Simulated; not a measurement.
Species: Pb IV. Configuration: [Kr] 4d10 4f14 5s2 5p5 5d10 6s1 5f1 (not the ground configuration).

Calculated with a radial shooting solver on a logarithmic mesh with Libxc functionals: scalar-relativistic Kohn-Sham, LDA (Slater exchange, VWN5 correlation), spin-unpolarised, spherical densities, point nucleus.

Energy parts (hartree):
total: -20864.8116
kinetic: 23585.4611
electron-nucleus: -51999.1176
Hartree: 7922.6239
exchange-correlation: -373.7790

Orbitals (lengths in bohr, moments of r in powers of bohr; r(90%) holds 90 % of the orbital's charge):
\begin{tabular}{lrrrr}
orbital & occ. & eigenvalue (hartree) & r(90%) & <r> \\ \hline
1s & 2 & -3238.029 & 0.0294 & 0.01605 \\
2s & 2 & -580.4323 & 0.105 & 0.06762 \\
2p & 6 & -498.2069 & 0.100 & 0.06145 \\
3s & 2 & -140.4504 & 0.256 & 0.1746 \\
3p & 6 & -116.8810 & 0.264 & 0.1765 \\
3d & 10 & -92.82200 & 0.248 & 0.1600 \\
4s & 2 & -32.91647 & 0.551 & 0.3844 \\
4p & 6 & -25.19064 & 0.594 & 0.4102 \\
4d & 10 & -16.25199 & 0.642 & 0.4310 \\
4f & 14 & -6.37389 & 0.719 & 0.4530 \\
5s & 2 & -6.73200 & 1.21 & 0.8478 \\
5p & 5 & -4.55755 & 1.39 & 0.9656 \\
5d & 10 & -2.10951 & 1.84 & 1.237 \\
5f & 1 & -0.47795 & 5.12 & 3.264 \\
6s & 1 & -1.55490 & 2.87 & 2.014 \\
6p & 0 & -1.09487 & 3.52 & 2.454 \\
7s & 0 & -0.62989 & 5.87 & 4.209 \\
\end{tabular}

The highest occupied level is 5f at -13.006 eV. The configuration is held as typed, so some empty levels lie below it. The density falls to 0.001 e/bohr^3 at r = 4.11 bohr. Summed over all electrons, <r^2> = 49.19 bohr^2, which gives a Langevin (diamagnetic) susceptibility term of -39 x 10^-6 cm^3/mol.

Timing: the run behind this took 0.2 s of wall time on one thread (processor not recorded).
